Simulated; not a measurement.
Ligand exchange: BHBr2 + C2H2BrF → BH2Br + C2HBr2F

Gas-phase species: BHBr2 `BrBBr`, singlet; C2H2BrF `C=C(F)Br`, singlet; BH2Br `BBr`, singlet; C2HBr2F `F/C(Br)=C/Br`, singlet. The partners trade Br for H: B–Br and C–H bonds give way to B–H and C–Br.

Shapes, held fixed at every level: PBE0-D4/def2-TZVP. Programs: an electronic-structure code. Electronic energies: no zero-point or thermal term.

```json
{"level": "HF/def2-TZVPP", "kind": "Hartree–Fock", "ΔE (kJ/mol)": "+153.5", "less CCSD(T)/def2-TZVPP": "+5.1"}
{"level": "PBE-D4/def2-TZVPP", "kind": "GGA", "ΔE (kJ/mol)": "+148.0", "less CCSD(T)/def2-TZVPP": "-0.4"}
{"level": "B3LYP-D4/def2-TZVPP", "kind": "global hybrid", "ΔE (kJ/mol)": "+146.8", "less CCSD(T)/def2-TZVPP": "-1.6"}
{"level": "PBE0-D4/def2-TZVPP", "kind": "global hybrid", "ΔE (kJ/mol)": "+150.5", "less CCSD(T)/def2-TZVPP": "+2.1"}
{"level": "wB97M-V/def2-TZVPP", "kind": "range-separated hybrid", "ΔE (kJ/mol)": "+149.4", "less CCSD(T)/def2-TZVPP": "+1.0"}
{"level": "MP2/def2-TZVPP", "kind": "perturbation theory", "ΔE (kJ/mol)": "+149.7", "less CCSD(T)/def2-TZVPP": "+1.3"}
{"level": "CCSD(T)/def2-TZVPP", "kind": "coupled cluster or CI", "ΔE (kJ/mol)": "+148.4", "less CCSD(T)/def2-TZVPP": "0.0"}
```

The highest level, CCSD(T)/def2-TZVPP, gives ΔE = +148.4 kJ/mol; the levels span +146.8 to +153.5. The column of differences is taken from that level and isn't an error. No measured value is set beside it here. Relativity is left out for Br. Outer-core shells of Br are correlated, in sets that cover them unevenly.

Timing: 22 timed runs behind this (inputs of 4 to 6 atoms) needed 1 s to 2.6 min of wall time each (median 4.6 s), on 2 to 4 threads of Arm Neoverse V1 or Arm Neoverse V2 (where recorded), plus one NVIDIA H100 GPU for one of the runs. Some hosts and some GPUs were shared, and the program was a development build.
